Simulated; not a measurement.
Consider the redistribution: `CB[BH][GaH2]` + `CB(F)[SiH3]` → `C[B]([SiH3])[GaH2]` + `CBBF`.

Calculated with an electronic-structure code (gas phase, PBE0-D4/def2-TZVP geometries, no zero-point term in ΔE). CCSD(T)/CBS is the MP2 limit (def2-TZVPP, def2-QZVPP) plus CCSD(T) − MP2 in def2-TZVPP, frozen cores. DFT in def2-TZVPP. B3LYP here is the variant with VWN-RPA as its local correlation; programs differ in this. HSE06 is defined as in plane-wave codes. For Ga outer-core shells are correlated without core-valence functions, which leaves a few kJ/mol of doubt a bond. Scalar relativity is left out up to krypton. Each species was taken in one conformer, which may not be the lowest.

| level | ΔE (kJ/mol) | difference from CCSD(T)/CBS |
| --- | --- | --- |
| LDA (SPW92) | 50.4 | 14.9 |
| PBE-D4 | 44.2 | 8.7 |
| revPBE-D4 | 41.9 | 6.4 |
| BLYP-D4 | 41.9 | 6.4 |
| r2SCAN-D4 | 46.6 | 11.1 |
| B97M-V | 48.0 | 12.5 |
| PBE0-D4 | 41.0 | 5.5 |
| B3LYP-D4 | 40.1 | 4.6 |
| r2SCANh-D4 | 45.2 | 9.7 |
| HSE06-D4 | 41.2 | 5.7 |
| BHLYP-D4 | 36.9 | 1.4 |
| CAM-B3LYP-D4 | 40.6 | 5.1 |
| ωB97X-V | 38.8 | 3.3 |
| ωB97M-V | 40.5 | 5.0 |
| B2PLYP | 40.2 | 4.7 |
| PBE-QIDH | 38.5 | 3.0 |
| PBE | 46.1 | 10.6 |
| revPBE | 44.5 | 9.0 |
| BLYP | 45.4 | 9.9 |
| r2SCAN | 47.0 | 11.5 |
| PBE0 | 42.7 | 7.2 |
| B3LYP | 43.2 | 7.7 |
| r2SCANh | 45.7 | 10.2 |
| r2SCAN0 | 43.8 | 8.3 |
| HSE06 | 42.8 | 7.3 |
| BHLYP | 40.5 | 5.0 |
| CAM-B3LYP | 42.4 | 6.9 |
| LC-ωPBE | 39.5 | 4.0 |
| CCSD/def2-SVP | 32.7 | -2.8 |
| CCSD(T)/def2-SVP | 33.1 | -2.4 |
| HF/def2-TZVPP | 35.3 | -0.2 |
| MP2/def2-TZVPP | 35.1 | -0.4 |
| CCSD/def2-TZVPP | 36.2 | 0.7 |
| CCSD(T)/def2-TZVPP | 36.6 | 1.1 |
| HF/def2-QZVPP | 35.2 | -0.3 |
| MP2/def2-QZVPP | 34.4 | -1.1 |
| SCS-MP2/def2-QZVPP | 32.9 | -2.6 |
| HF/CBS(def2) | 35.2 | -0.3 |
| MP2/CBS(def2) | 34.0 | -1.5 |
| CCSD/CBS(def2) | 35.1 | -0.4 |
| CCSD(T)/CBS | 35.5 | 0 |

Largest T1 diagnostic among the species: 0.014.

From PBE to PBE0 (25 % exact exchange), in def2-TZVPP and without D4, ΔE moves by −3.3 kJ/mol. The D4 term adds −3.1 kJ/mol with B3LYP and −1.7 kJ/mol with PBE0; it sums over pairs of atoms, weighted by their polarisabilities, and B3LYP, whose exchange is more repulsive, gets the larger term.

CCSD(T)/CBS has its own doubt, a few kJ/mol and more with outer-core shells, so smaller differences from it don't rank the levels.

Wall times of runs on species here (9 to 12 atoms): revPBE-D4/def2-TZVPP single point (4 runs), 1.4 to 2.9 s each on 2 to 4 threads; PBE0-D4/def2-TZVPP single point (4 runs), 1.8 to 4.5 s each on 2 to 4 threads; HSE06-D4/def2-TZVPP single point, 3.8 s on 2 threads; CCSD(T)/def2-SVP single point (4 runs), 1.8 to 9.5 s each on 2 to 4 threads; wB97M-V/def2-TZVPP single point (4 runs), 7.5 to 17 s each on 2 to 4 threads; PBE0-D4/def2-TZVP vibrational analysis (4 runs), 72 s to 3.4 min each on 2 to 4 threads. They ran on Arm Neoverse V1 or Arm Neoverse V2 (where recorded). Some hosts were shared with other jobs. The program was a development build.
